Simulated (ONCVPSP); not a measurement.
**Pseudopotentials across the periodic table**

Generated with ld1.x 7.5 (TM, RRKJ, ultrasoft, PAW), atompaw 4.2 or ONCVPSP 4.0.1. The cutoff is in Ry: for ld1.x and atompaw files where the sum of valence levels is converged to 10 mRy in a Bessel basis, for ONCV files where the hardest occupied wave has 1 mHa per electron of residual kinetic energy. The error is the largest all-electron minus pseudo excitation energy over each file’s own four to seven test configurations (ionisations up to +4, promotions, holes and added fractions of an electron), all of which were solved. The labels leave out finer settings (local radius, basis sizes, second energies), which also bear on the numbers. Spin-polarised tests are not counted. The rows are a selection from randomly drawn settings: files with unsolved tests, undetermined cutoffs or missed reference levels are left out.

| element | potential | cutoff (Ry) | largest error (meV) | bound ghosts |
| --- | --- | --- | --- | --- |
| Co | ONCV, PBE, scalar-relativistic, rc 1.10/0.90/1.60 (spd), local smoothed, core correction no, reference 3s2 3p6 3d7, qcut 9.1/7.7/11.2, projectors 2/2/1 | 126 | -269 | none |
| Kr | ONCV, LDA (Perdew-Wang 92), scalar-relativistic, rc 0.75/1.05/0.85 (spd), local smoothed, core correction yes, reference 3s2 3p6 3d10 4s2 4p4, qcut 15.3/11.7/14.5, projectors 2/2/3 | 251 | -26 | none |
| Rb | ONCV, LDA (Perdew-Wang 92), scalar-relativistic, rc 2.25/2.95/2.25 (spd), local d, core correction yes, reference 4s2 4p6 5s0.5 5p0.5, qcut 6.1/4.5/4, projectors 3/2/0 | 22 | -71 | none |
| Tb | ONCV, revPBE, scalar-relativistic, rc 1.90/2.40/3.70 (spd), local smoothed, core correction yes, reference 5s2 5p6 5d1 6s1.5 6p0.5, qcut 4.9/5/3.5, projectors 2/2/2 | 22 | +58 | none |
| At | ONCV, LDA (Perdew-Wang 92), scalar-relativistic, rc 1.20/1.35/1.65 (spd), local smoothed, core correction yes, reference 5s2 5p6 5d10 6s2 6p5, qcut 10.7/10.5/7.5, projectors 2/2/3 | 89 | -29 | none |

Question: Fill in the row for Sc: ONCV, PBE, scalar-relativistic, rc 1.40/2.40/1.80 (spd), local smoothed, core correction yes, reference 3s2 3p6 3d1 4s1.5 4p0.5, qcut 8.4/7/7.3, projectors 2/2/2.

Answer: cutoff 51 Ry, largest error -94 meV, bound ghosts: none.

Question: Fill in the row for Ra: ONCV, PBEsol, scalar-relativistic, rc 2.60/4.00/3.50 (spd), local smoothed, core correction yes, reference 6s2 6p6 7s1.75 7p0.25, qcut 4.5/4.1/3.1, projectors 2/3/2.

Answer: cutoff 14 Ry, largest error -36 meV, bound ghosts: none.

Time and hardware: 7 timed runs behind this took 2.5 to 9.6 s of wall time each (median 4.2 s), on one thread (processor not recorded).
